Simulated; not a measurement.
`CB[Si]1(N)C=N1` + `NBF` → `CBBN` + `N[Si]1(F)C=N1`  (redistribution)

Calculated with an electronic-structure code (gas phase, PBE0-D4/def2-TZVP geometries, no zero-point term in ΔE). CBS: MP2 limit from def2 TZ/QZ plus the TZ coupled-cluster correction, frozen cores. This one scheme is used for every species. Functionals use def2-TZVPP. One conformer a species, not always the lowest.

```
             level  ΔE (kJ/mol)
         r2SCAN-D4         30.4
           PBE0-D4         28.4
     HF/def2-TZVPP         -1.0
   CCSD/def2-TZVPP         14.5
CCSD(T)/def2-TZVPP         21.2
     HF/def2-QZVPP         -3.0
      HF/CBS(def2)         -3.3
    CCSD/CBS(def2)          9.9
```

**Question.** What does CCSD(T)/CBS give? (Estimate.)

**Answer.** The program gave: +16.6 kJ/mol. The listed levels differ from it by 13.8, 11.8, -17.6, -2.1, 4.6, -19.6, -19.9, -6.7 kJ/mol.

Largest T1 diagnostic among the species: 0.018.

In def2-TZVPP, CCSD(T) changes the Hartree–Fock value by +22.1 kJ/mol (the triples alone add +6.6 kJ/mol) and MP2 changes it by +20.2 kJ/mol. From PBE to PBE0 (25 % exact exchange), in def2-TZVPP and without D4, ΔE moves by −13.5 kJ/mol.

CCSD(T)/CBS has its own doubt, a few kJ/mol and more with outer-core shells, so smaller differences from it don't rank the levels.

Wall-clock times of runs on species here (6 to 13 atoms): PBE0-D4/def2-TZVPP single point (4 runs), 0.45 to 3.2 s each on 2 to 4 threads; CCSD(T)/def2-QZVPP single point, 2.8 min on 2 threads. The processor was Arm Neoverse V2 (where recorded). Some hosts were shared with other jobs. The program was a development build.
